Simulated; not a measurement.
A set of 12 reactions (substitution), with CCSD(T)/CBS values in kJ/mol:

```csv
reaction,ΔE
`C[CH2][In]([OH])[OH]` + `CNBF` → `CN(C)BF` + `[CH3][In]([OH])[OH]`,6.3
`CC[SiH2]I` + H–F → `FC[SiH2]I` + CH₄,69.0
`FC(F)(F)[SiH3]` + HCl → `FC(F)([SiH3])Cl` + H–F,20.2
`C=CCOB(O)O` + `CCNCC` → `C=CCN(CC)CC` + `OB(O)O`,-32.4
`CO[SiH](F)O[SiH2]F` + `N[SiH](O)Br` → `CN[SiH](O)Br` + `O[SiH](F)O[SiH2]F`,-15.8
`CC1=C[SiH2]1` + H–F → `FC1=C[SiH2]1` + CH₄,57.5
`C=C(Cl)C(C)O` + `BS` → `BSC(=C)Cl` + `CCO`,32.3
`BN(C)C` + `O[Si](O)(Cl)Cl` → `CO[Si](O)(Cl)Cl` + `BNC`,30.7
`CCCC(N)=O` + HCl → `NC(=O)CCl` + `CC`,26.4
`N/C(O)=C\O` + HCl → `N/C(Cl)=C\O` + H₂O,-19.1
`FCc1ccccc1` + HI → `Ic1ccccc1` + `CF`,13.7
`CCCCCCCCO` + CH₃OH → `COCCO` + `CCCCCC`,15.1
```

Computed with an electronic-structure code on PBE0-D4/def2-TZVP structures; ΔE is electronic, products minus reactants. CBS: MP2 limit from def2 TZ/QZ plus the TZ coupled-cluster correction, frozen cores. This one scheme is used for every species. Double bonds are as drawn, so ΔE can hold a change between cis and trans. Functionals use def2-TZVPP. B3LYP here is the variant with VWN-RPA as its local correlation; programs differ in this. def2 core potentials past Kr. For Br, I, In outer-core shells are correlated without core-valence functions, which leaves a few kJ/mol of doubt a bond. Scalar relativity is left out up to krypton. Each species was taken in one conformer, which may not be the lowest.

Question: Give the mean, mean absolute and largest difference (level minus CCSD(T)/CBS, kJ/mol) for: PBE0-D4, ωB97X-V, ωB97M-V, PBE, r2SCAN, PBE0, B3LYP, MP2/def2-TZVPP, SCS-MP2/def2-TZVPP, HF/def2-QZVPP, MP2/def2-QZVPP, HF/CBS(def2), MP2/CBS(def2), CCSD/CBS(def2). (Estimate.)

Answer: The calculation gave: 
| level | mean | mean absolute | largest |
| --- | --- | --- | --- |
| PBE0-D4 | -1.3 | 4.7 | -10.2 |
| ωB97X-V | -0.7 | 7.9 | -16.4 |
| ωB97M-V | -0.5 | 6.4 | -14.3 |
| PBE | -4.2 | 8.9 | -22.2 |
| r2SCAN | -2.8 | 8.5 | -20.3 |
| PBE0 | -1.1 | 7.0 | -13.9 |
| B3LYP | -2.9 | 12.0 | -25.7 |
| MP2/def2-TZVPP | -0.7 | 3.5 | -8.8 |
| SCS-MP2/def2-TZVPP | -0.9 | 2.1 | -5.5 |
| HF/def2-QZVPP | 2.7 | 14.7 | 31.3 |
| MP2/def2-QZVPP | -1.1 | 4.9 | -10.5 |
| HF/CBS(def2) | 2.6 | 14.6 | 31.3 |
| MP2/CBS(def2) | -1.4 | 6.2 | -11.8 |
| CCSD/CBS(def2) | 1.3 | 2.0 | 4.2 |

The largest T1 diagnostic in the set is 0.016, for `[CH3][In]([OH])[OH]` (customary mark 0.02).

CCSD(T)/CBS is a level of theory with its own doubt, and the functionals carry their triple-zeta basis error, so these figures describe this set and don't rank the functionals.

Wall times of runs on species here (2 to 27 atoms): PBE0-D4/def2-TZVPP single point (43 runs), 0.15 to 14 s each on 2 to 4 threads, plus one NVIDIA H100 GPU for 9 of the runs; wB97M-V/def2-TZVPP single point (43 runs), 0.55 to 37 s each on 2 to 4 threads, plus one NVIDIA H100 GPU for 9 of the runs; MP2/def2-QZVPP single point (32 runs), 2.8 s to 2.1 min each on 2 to 4 threads, plus one NVIDIA H100 GPU for 11 of the runs; PBE0-D4/def2-TZVP vibrational analysis (30 runs), 0.8 s to 10 min each on 2 to 4 threads, plus one NVIDIA H100 GPU for 2 of the runs. They ran on various AMD EPYC, Arm Neoverse and Intel Xeon processors (where recorded). Some hosts and some GPUs were shared, and the program was a development build.
